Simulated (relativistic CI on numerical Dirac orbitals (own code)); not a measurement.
**Hyperfine structure of Ac⁵⁵⁺, mass number 227**

Method of calculation: Dirac-Coulomb-Breit CI, orbitals from a KLI potential per configuration, QED by a radiative potential, unscaled Slater integrals (own radial code, finite nucleus).

Configuration list (outside the closed core [Ar] 3d10): 4s²4p⁴, 4s4p⁵, 4s²4p³4d, 4p⁶, 4s²4p³4f, 4s4p⁴4d, 4s4p⁴4f, 4s²4p²4d4f, 4p⁵4d, 4s4p³4d², 4p⁵4f, 4p⁴4d², 4p³4d³, 4p³4d²4f. Double excitations out of closed p, d and f shells are left out; levels of such configurations are missing from the list, as are those of other unlisted configurations, and high levels can miss mixing partners.

Nuclear spin I = 3/2, μ = 1.1 μN, Q = 1.74 b (tables of Stone and Pyykkö). The electronic factors are computed for point nuclear moments, without core polarisation or the Bohr-Weisskopf and QED corrections.

| Level | E (Ry) | A (GHz) | B (GHz) |
| --- | --- | --- | --- |
| 4s²4p⁴ ³P2 | 0.0000 | 90.88 | 29.8 |
| 4s²4p⁴ ³P1 | 18.5963 | -171.8 | -229 |
| 4s²4p⁴ ¹D2 | 19.0238 | 356 | -488 |
| 4s²4p³4d ³F°4 | 19.2213 | 44.62 | 501 |
| 4s4p⁵ ³P°2 | 29.0911 | 852.4 | -445 |
| 4s4p⁵ ¹P°1 | 30.3385 | -636.1 | -174 |

Levels with J = 0, under 50 % of one LS term, or S terms without an open s electron are left out. Small factors come from cancelling terms and can be off by tens of per cent or more.

At this charge energies of transitions that change n are usually good to better than 1 %, and those within a shell (Δn = 0) to a few per cent.

(1) Give the hyperfine levels of 4s²4p⁴ ³P1 relative to its centre of gravity.

Results:

(1) With K = F(F + 1) − I(I + 1) − J(J + 1), E = AK/2 + B[¾K(K + 1) − I(I + 1)J(J + 1)]/[2I(2I − 1)J(2J − 1)]: F = 1/2: 143.3, F = 3/2: 400.8, F = 5/2: -315 GHz.

LS names give the leading component of a level, which can be under half, so a name can repeat, a term be missing and a line seem to break the LS rules.

Run time: the run behind this took 3.9 s (wall time) on one thread of Arm Neoverse N1. The host was shared, so the time is rough.
